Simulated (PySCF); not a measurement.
Structure problem from calculated spectra and properties.

Formula: C6H14OSSi.

- Rotational structure: rotational constants A, B, C: 2.465, 0.577, 0.542 GHz [GFN2-xTB]
- NMR, other nuclei: isotropic shieldings of nuclei other than C and H, by class: 255 (1 O), 374 (1 Si), 693 (1 S) ppm [GIAO PBE0/pcSseg-1]
- 13C NMR: chemical shifts (computed TMS as zero) by class: 157.3 (1 C), 115.9 (1 C), 76.5 (1 C), 30.7 (2 C), 9.6 (1 C) ppm [GIAO PBE0/pcSseg-1]
- Dipole: 1.28 D [PBE0/pcSseg-1]
- 1H NMR: chemical shifts (computed TMS as zero) by class: 6.51 (1 H), 5.44 (2 H), 5.24 (1 H), 5.23 (1 H), 1.86 (3 H), 1.47 (6 H) ppm [GIAO PBE0/pcSseg-1]

Gas-phase values; electronic properties from PySCF, density fitting. Levels stand in brackets. Isolated species at its GFN2-xTB geometry (one conformer only). GFN2-xTB frequencies show an imaginary mode (23i cm⁻¹), so this geometry is no minimum at that level. NMR values are class means; diastereotopic atoms form classes of their own.

**Question.** What is the compound? Reason from the data.

**Answer.** Numbering: `[CH2:1]=[CH:2][C:3]([CH3:4])([CH3:5])[O:6][SiH2:7][S:8][CH3:9]`. Its formula, C6H14OSSi, gives 1 degree of unsaturation: 0 rings and 1 π bond in the structure found. 6 carbons fall into 5 classes; from least to most shielded: alkene CH carbon [C2] (157.3 ppm), terminal =CH2 carbon [C1] (115.9 ppm), sp3 carbon bound to oxygen [C3] (76.5 ppm), methyl carbon [C4/C5] (30.7 ppm, 2 C, up to 4.1 ppm apart in this geometry), S-methyl carbon [C9] (9.6 ppm). Hydrogen classes from least to most shielded: 1 H on an alkene CH carbon, C2 (6.51 ppm), 2 H on an oxygen-bound silicon, Si7 (5.44 ppm), 1 H on a terminal =CH2 carbon, C1 (5.24 ppm), 1 H on a terminal =CH2 carbon, C1 (5.23 ppm), 3 H on an S-methyl carbon, C9 (1.86 ppm), 6 H on 2 methyl carbons, C4/C5 (1.47 ppm, a mean of values up to 0.8 ppm apart in this geometry). The other shieldings belong to: 255 ppm, silyl ether oxygen [O6]; 374 ppm, oxygen-bound silicon [Si7]; 693 ppm, sulfur bonded to C and Si [S8]. The optimised geometry has point group C1 and is an asymmetric top. Structure: `C=CC(C)(C)O[SiH2]SC`. Computed isomers that give other values at the same levels: `CC(C)/C([SiH3])=C/[S@](C)=O` (13C chemical shifts (computed TMS as zero) by class: 165.8 (1 C), 143.1 (1 C), 46.6 (1 C), 43.5 (1 C), 23.1 (1 C), 22.4 (1 C) ppm); `CO[C@@H]1[C@@H](C)[Si@H]1CSC` (13C chemical shifts (computed TMS as zero) by class: 75.9 (1 C), 63.1 (1 C), 22.3 (1 C), 17.8 (1 C), 16.8 (1 C), 15.7 (1 C) ppm); `C=CSCO[Si](C)(C)C` (13C chemical shifts (computed TMS as zero) by class: 141.6 (1 C), 115.5 (1 C), 70.8 (1 C), 1.0 (3 C) ppm). The assignments are read from this structure; whether some other isomer fits the data as well wasn't checked.

The values belong to the conformer `[CH2:1]=[CH:2][C:3]([CH3:4])([CH3:5])[O:6][SiH2:7][S:8][CH3:9]`: C1–C2–C3–C4 17°, C2–C3–O6–Si7 128°, C3–O6–Si7–S8 -62°, O6–Si7–S8–C9 -169°.

Time and hardware: 4 timed runs behind this (PBE0/pcSseg-1 NMR shielding; inputs of 23 atoms) took 54 s to 2.6 min of wall time each, on one thread of various Arm Neoverse and Intel Xeon processors. The hosts were shared with other jobs.
